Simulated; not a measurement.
```yaml
crystal:
  periodic: [false, false, false]
  atoms:
    - {symbol: C, position_ang: [-4.500416, 0.672517, 2.037961]}
    - {symbol: C, position_ang: [-4.341372, -0.561151, 1.145283]}
    - {symbol: C, position_ang: [-3.385435, -0.369840, -0.041266]}
    - {symbol: C, position_ang: [-1.923895, -0.113405, 0.340171]}
    - {symbol: C, position_ang: [-0.985562, 0.013014, -0.863268]}
    - {symbol: C, position_ang: [0.471946, 0.285097, -0.484172]}
    - {symbol: C, position_ang: [1.410826, 0.422994, -1.687429]}
    - {symbol: C, position_ang: [2.872804, 0.715337, -1.318873]}
    - {symbol: C, position_ang: [3.580120, -0.420768, -0.569685]}
    - {symbol: C, position_ang: [5.025500, -0.106797, -0.173758]}
    - {symbol: S, position_ang: [5.880362, -1.482636, 0.692000]}
    - {symbol: Ag, position_ang: [4.481587, -1.680654, 2.740984]}
    - {symbol: H, position_ang: [-5.236826, 0.496562, 2.848841]}
    - {symbol: H, position_ang: [-3.543973, 0.959916, 2.520020]}
    - {symbol: H, position_ang: [-4.850803, 1.549449, 1.452326]}
    - {symbol: H, position_ang: [-3.986940, -1.418383, 1.760757]}
    - {symbol: H, position_ang: [-5.340155, -0.861540, 0.758095]}
    - {symbol: H, position_ang: [-3.431843, -1.273129, -0.689934]}
    - {symbol: H, position_ang: [-3.752303, 0.471015, -0.675229]}
    - {symbol: H, position_ang: [-1.846738, 0.812114, 0.953004]}
    - {symbol: H, position_ang: [-1.565042, -0.935802, 0.999834]}
    - {symbol: H, position_ang: [-1.354888, 0.824663, -1.533252]}
    - {symbol: H, position_ang: [-1.040346, -0.919527, -1.471207]}
    - {symbol: H, position_ang: [0.834708, -0.525557, 0.184223]}
    - {symbol: H, position_ang: [0.525830, 1.215120, 0.127198]}
    - {symbol: H, position_ang: [1.022465, 1.229077, -2.352627]}
    - {symbol: H, position_ang: [1.367044, -0.512807, -2.291593]}
    - {symbol: H, position_ang: [2.912003, 1.643722, -0.702512]}
    - {symbol: H, position_ang: [3.440268, 0.950807, -2.248256]}
    - {symbol: H, position_ang: [3.033439, -0.679722, 0.364538]}
    - {symbol: H, position_ang: [3.572947, -1.347547, -1.186498]}
    - {symbol: H, position_ang: [5.617569, 0.133924, -1.088567]}
    - {symbol: H, position_ang: [5.037137, 0.813950, 0.452881]}
basis:
  gaussian: {orbitals: def2-TZVP, initial_orbitals: start.molden}
total_charge: -1
magnetization: {spin_polarized: true, initial_magnetization: 1}
hamiltonian: {xc: pbe0, dispersion: d4}
scf: {omitted_lower_state_checks: [starts]}
output: {orbitals: {seedname: orbitals}}
```

The file start.molden holds the orbitals of an earlier run on this structure, at another level or in another basis.

```sh
$ dft run in.yaml --threads 4 --pin off --events-out ev --progress --plain --max-ram 6963MiB
```

(1) Does this run fit into the memory that it is given?

Results:

(1) No. It has 513 basis functions, and the program plans for 8 GiB where 7 GiB are given.

Time and hardware: the PBE0-D4/def2-TZVP single point behind this (33 atoms in its input) lasted 12 s of wall time on 4 threads of Arm Neoverse V2. The host was shared, so the time is rough. The program was a development build.
